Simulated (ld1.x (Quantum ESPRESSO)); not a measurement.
# Building the TM potential for Pt (PBE, scalar-relativistic).

- Element: Pt
- Generator: ld1.x (Quantum ESPRESSO) 7.5
- Type: norm-conserving Troullier–Martins (Kleinman–Bylander form)
- Functional: PBE
- Relativity: scalar-relativistic
- Frozen core: [Xe] 4f14
- Valence charge: 10
- Reference configuration: 5d9 6s0.5 6p0.5
- Partial waves: 6s (bound): rc 1.00 bohr; 6p (bound): rc 2.90 bohr; 5d (bound): rc 1.75 bohr
- Local potential: all-electron potential smoothed inside 2.70 bohr (lloc = -1)
- Core correction: Bessel-smoothed model core inside 0.90 bohr

All-electron outer shells of the reference configuration (PBE, scalar-relativistic, ld1.x):

| shell | level (eV) | outermost node (bohr) | outermost maximum (bohr) |
| --- | --- | --- | --- |
| 4f | -71.15 | – | 0.38 |
| 5p | -57.12 | 0.53 | 0.98 |
| 5d | -7.20 | 0.57 | 1.26 |
| 6s | -6.46 | 1.14 | 2.35 |
| 6p | -1.40 | 1.36 | 3.55 |

(1) Is a potential produced?

Results:

(1) No. ld1.x (Quantum ESPRESSO) 7.5 stopped with "run_pseudo: Errors in PS-KS equation": the pseudo-atom solver did not find the valence states with the expected number of nodes, which is the usual sign of a ghost state. The 6s radius of 1.00 bohr lies inside the outermost node of the all-electron wave at 1.14 bohr. Before that it printed "Warning: n=1, l=0 expected 0 nodes, found 1".

Timing: the run behind this lasted 1.1 s of wall time on one thread (processor not recorded).
